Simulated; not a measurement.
All-electron atom: B3+ in 1s1 2s1 (not the ground configuration).

Method: non-relativistic Kohn-Sham, r2SCAN, spin-polarised, spherical densities, point nucleus; open shells are filled with parallel spins first; meta-GGA in the generalised Kohn-Sham scheme; computed with a radial shooting solver on a logarithmic mesh with Libxc functionals.

Energy parts (hartree):
part                     energy
total                 -14.73018
kinetic                14.72350
electron-nucleus      -30.29948
Hartree                 2.81631
exchange-correlation   -1.97051

Orbitals (lengths in bohr, moments of r in powers of bohr; r(max) is where P^2 peaks):
| orbital | occ. | eigenvalue (hartree) | <r^2> | r(max) | <1/r> |
|---|---|---|---|---|---|
| 1s up | 1 | -10.58060 | 0.1223 | 0.1997 | 4.988 |
| 2s up | 1 | -2.00993 | 2.128 | 1.159 | 1.072 |

The highest occupied level is 2s up at -54.693 eV. Summed over all electrons, <r^2> = 2.250 bohr^2, which gives a Langevin (diamagnetic) susceptibility term of -1.78 x 10^-6 cm^3/mol. The spin density at the nucleus is 43.35 e/bohr^3 (1s 39.80, 2s 3.55), a Fermi contact field of 2.27e+03 T.

Cost: the calculation behind this took 0.06 s of wall time on one thread (processor not recorded).
